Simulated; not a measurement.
Task: These are the eigenvalues of the occupied orbitals of an atom or ion with whole-number occupations (eV). Calculated with a radial shooting solver on a logarithmic mesh with Libxc functionals: scalar-relativistic Kohn-Sham, LB94 model potential, spin-polarised, spherical densities, finite nucleus; Fermi nuclear charge, rms radius of each element as measured or else 0.836 A^(1/3) + 0.57 fm.

orbital  eigenvalue
1s down   -125680.1
1s up     -125679.9
2s up     -26255.09
2s down   -26254.16
2p up     -22215.41
2p down   -22214.68
3s up     -8908.108
3s down   -8907.427
3p up     -7782.996
3p down   -7782.498
3d up     -6864.506
3d down   -6862.755
4s up     -4189.394
4s down   -4185.106
4p up     -3777.462
4p down   -3772.653
4d up     -3414.369

Which element is it, and in what charge state? The configuration may be excited. Open shells, if any, are filled with parallel spins first.

Result: Z = 94, plutonium, charge +56: Pu56+ in [Kr] 4d2. The list shows which subshells hold electrons but not how many an open one holds; the 1s level, -4618.7 hartree, gives Z - s = 96.1 by -(Z - s)^2/2, which with screening and relativity narrows Z to a few neighbours, and the depths of the outer levels then fix element, charge and occupations together.

Cost: the calculation behind this needed 0.36 s of wall time on one thread (processor not recorded).
